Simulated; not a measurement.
The gradient vanishes at this geometry of [SH2]+.

```xyz
3

S      0.0000     0.0000    -0.6086
H      1.0004     0.0000     0.3044
H     -1.0004     0.0000     0.3044
```
Charge +1, spin multiplicity 2.

Q: Minimum or saddle, according to Hartree-Fock/cc-pVDZ, unrestricted?

A: Minimum. Vibrational wavenumbers (cm⁻¹): 1274, 2768, 2776. At this point <S²> = 0.76.
